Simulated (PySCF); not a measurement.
HO2, SMILES O[O] (connectivity only; charge and spin as stated), charge -1, multiplicity 1. Heavy atoms are numbered as in [O:1][OH:2]. Hydrogens are named by the atom that carries them.

Geometry optimised at B3LYP-D3(BJ)/def2-TZVPD. The multiplicity is an assumed one; other spin states were not compared. The isomer is the one that the SMILES or the coordinates give; other isomers of the formula were not compared.

Calculation: B3LYP/def2-TZVPD in PySCF.

ESP charges are fitted to the potential on shells at 1.4 to 2.0 van der Waals radii. Atomic charges (e), one atom of each kind:

```csv
atom,IAO,ESP fit,meta-Löwdin
O1,-0.80,-0.76,-0.78
O2 (OH),-0.53,-0.55,-0.51
H on O2,0.33,0.31,0.29
```
